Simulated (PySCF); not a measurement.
C$_{4}$H$_{13}$N$_{2}$Si (SMILES CC(C)(C)N[SiH2][NH]), doublet, geometry from GFN2-xTB; PySCF with MP2/3-21G.

Input for PySCF:
```python
from pyscf import gto, scf, mp

mol = gto.M(
    atom='''
C    -1.439299   -0.602101   -1.258748
C    -1.114526    0.202991   -0.002105
C    -1.975877    1.476107    0.026915
C    -1.420860   -0.634183    1.251178
N     0.264887    0.604909   -0.028628
Si    1.650630   -0.409588   -0.385453
N     2.722996   -0.154772    0.867013
H    -1.144540   -0.042784   -2.142605
H    -0.908360   -1.549382   -1.257359
H    -2.506510   -0.803962   -1.308653
H    -3.031913    1.218756    0.023130
H    -1.765249    2.059331    0.921269
H    -1.761201    2.089940   -0.844718
H    -0.807859   -1.531499    1.252609
H    -2.470173   -0.918155    1.270514
H    -1.193868   -0.064520    2.149636
H     0.453838    1.288770    0.690413
H     1.234267   -1.816970   -0.241234
H     1.904906   -0.137262   -1.806475
H     3.676029    0.134125    0.717691
''',
    basis='3-21g',
    charge=0,
    spin=1,
    verbose=4,
)

mf = scf.UHF(mol)
mf.kernel()

pt = mp.MP2(mf, frozen=11)
pt.kernel()
print('E(MP2) = %.10f' % pt.e_tot)
```

What the program printed (banner, timings and long lists left out):

```
PySCF version 2.14.0

[INPUT] verbose = 4
[INPUT] num. atoms = 20
[INPUT] num. electrons = 65
[INPUT] charge = 0
[INPUT] spin (= nelec alpha-beta = 2S) = 1
[INPUT] symmetry False subgroup None
[INPUT] Mole.unit = angstrom
[INPUT] Symbol           X                Y                Z      unit          X                Y                Z       unit  Magmom
[INPUT]  1 C     -1.439299000000  -0.602101000000  -1.258748000000 AA   -2.719880921360  -1.137805989327  -2.378688979844 Bohr   0.0
[INPUT]  2 C     -1.114526000000   0.202991000000  -0.002105000000 AA   -2.106148898707   0.383597395752  -0.003977873492 Bohr   0.0
[INPUT]  3 C     -1.975877000000   1.476107000000   0.026915000000 AA   -3.733866385827   2.789437960553   0.050861978643 Bohr   0.0
[INPUT]  4 C     -1.420860000000  -0.634183000000   1.251178000000 AA   -2.685036261350  -1.198432182855   2.364383753081 Bohr   0.0
[INPUT]  5 N      0.264887000000   0.604909000000  -0.028628000000 AA    0.500563883958   1.143112340285  -0.054099079494 Bohr   0.0
[INPUT]  6 Si     1.650630000000  -0.409588000000  -0.385453000000 AA    3.119238632991  -0.774009143908  -0.728400603892 Bohr   0.0
[INPUT]  7 N      2.722996000000  -0.154772000000   0.867013000000 AA    5.145716678286  -0.292476691751   1.638417116438 Bohr   0.0
[INPUT]  8 H     -1.144540000000  -0.042784000000  -2.142605000000 AA   -2.162867138610  -0.080850042513  -4.048936643124 Bohr   0.0
[INPUT]  9 H     -0.908360000000  -1.549382000000  -1.257359000000 AA   -1.716551622510  -2.927907642331  -2.376064150257 Bohr   0.0
[INPUT] 10 H     -2.506510000000  -0.803962000000  -1.308653000000 AA   -4.736617428484  -1.519267994558  -2.472995762090 Bohr   0.0
[INPUT] 11 H     -3.031913000000   1.218756000000   0.023130000000 AA   -5.729485203508   2.303115052670   0.043709365261 Bohr   0.0
[INPUT] 12 H     -1.765249000000   2.059331000000   0.921269000000 AA   -3.335837151662   3.891571589827   1.740946097052 Bohr   0.0
[INPUT] 13 H     -1.761201000000   2.089940000000  -0.844718000000 AA   -3.328187540310   3.949414216774  -1.596285672490 Bohr   0.0
[INPUT] 14 H     -0.807859000000  -1.531499000000   1.252609000000 AA   -1.526632257265  -2.894113670045   2.367087951165 Bohr   0.0
[INPUT] 15 H     -2.470173000000  -0.918155000000   1.270514000000 AA   -4.667950450295  -1.735061489900   2.400923497426 Bohr   0.0
[INPUT] 16 H     -1.193868000000  -0.064520000000   2.149636000000 AA   -2.256083548882  -0.121925129557   4.062223307506 Bohr   0.0
[INPUT] 17 H      0.453838000000   1.288770000000   0.690413000000 AA    0.857629524920   2.435422337556   1.304691482839 Bohr   0.0
[INPUT] 18 H      1.234267000000  -1.816970000000  -0.241234000000 AA    2.332426594589  -3.433575676551  -0.455866191933 Bohr   0.0
[INPUT] 19 H      1.904906000000  -0.137262000000  -1.806475000000 AA    3.599750633041  -0.259387587310  -3.413743000874 Bohr   0.0
[INPUT] 20 H      3.676029000000   0.134125000000   0.717691000000 AA    6.946688035959   0.253459516457   1.356239432065 Bohr   0.0

nuclear repulsion = 399.730884383675
number of shells = 63
number of NR pGTOs = 156
number of NR cGTOs = 93
basis = 3-21g
ecp = {}

******** <class 'pyscf.scf.uhf.UHF'> ********
method = UHF
initial guess = minao
damping factor = 0
level_shift factor = 0
DIIS = <class 'pyscf.scf.diis.CDIIS'>
diis_start_cycle = 1
diis_space = 8
diis_damp = 0
SCF conv_tol = 1e-09
SCF conv_tol_grad = None
SCF max_cycles = 50
direct_scf = True
direct_scf_tol = 1e-13
number electrons alpha = 33  beta = 32
Set gradient conv threshold to 3.16228e-05
init E= -554.578207102509

cycle= 1 E= -553.610251709947  delta_E= 0.968  |g|= 0.424  |ddm|=  2.8
cycle= 2 E= -553.692362664117  delta_E= -0.0821  |g|= 0.419  |ddm|= 0.944
cycle= 3 E= -553.776072804401  delta_E= -0.0837  |g|= 0.0974  |ddm|= 0.445
cycle= 4 E= -553.806229133507  delta_E= -0.0302  |g|= 0.0831  |ddm|= 0.298
cycle= 5 E= -553.82058740272  delta_E= -0.0144  |g|= 0.0529  |ddm|= 0.182
cycle= 6 E= -553.829742391603  delta_E= -0.00915  |g|= 0.0209  |ddm|= 0.258
cycle= 7 E= -553.829814426414  delta_E= -7.2e-05  |g|= 0.0215  |ddm|= 0.0654
cycle= 8 E= -553.830511673297  delta_E= -0.000697  |g|= 0.00378  |ddm|= 0.0762
cycle= 9 E= -553.830531901691  delta_E= -2.02e-05  |g|= 0.00175  |ddm|= 0.0089
cycle= 10 E= -553.83053705009  delta_E= -5.15e-06  |g|= 0.00102  |ddm|= 0.00517
cycle= 11 E= -553.830539373741  delta_E= -2.32e-06  |g|= 0.000397  |ddm|= 0.00406
cycle= 12 E= -553.830539949271  delta_E= -5.76e-07  |g|= 0.000292  |ddm|= 0.00127
cycle= 13 E= -553.830540464895  delta_E= -5.16e-07  |g|= 0.000246  |ddm|= 0.00112
cycle= 14 E= -553.830541044337  delta_E= -5.79e-07  |g|= 0.000199  |ddm|= 0.00147
cycle= 15 E= -553.830541626271  delta_E= -5.82e-07  |g|= 0.000143  |ddm|= 0.00196
cycle= 16 E= -553.830542013817  delta_E= -3.88e-07  |g|= 7.74e-05  |ddm|= 0.00224
cycle= 17 E= -553.830542099471  delta_E= -8.57e-08  |g|= 3.49e-05  |ddm|= 0.00125
cycle= 18 E= -553.830542107817  delta_E= -8.35e-09  |g|= 1.48e-05  |ddm|= 0.000388
cycle= 19 E= -553.8305421085  delta_E= -6.83e-10  |g|= 7.25e-06  |ddm|= 8.42e-05
Extra cycle  E= -553.830542108567  delta_E= -6.73e-11  |g|= 4.77e-06  |ddm|= 1.32e-05
converged SCF energy = -553.830542108567  <S^2> = 0.75765151  2S+1 = 2.0076369

******** <class 'pyscf.mp.ump2.UMP2'> ********
nocc = (np.int64(22), np.int64(21)), nmo = (82, 82)
frozen orbitals 11
E(UMP2) = -554.436002548794  E_corr = -0.605460440227051
E(SCS-UMP2) = -554.443284284275  E_corr = -0.612742175707758
E_corr(same-spin) = -0.131319637574658
E_corr(oppo-spin) = -0.474140802652393
E(MP2) = -554.4360025488
```
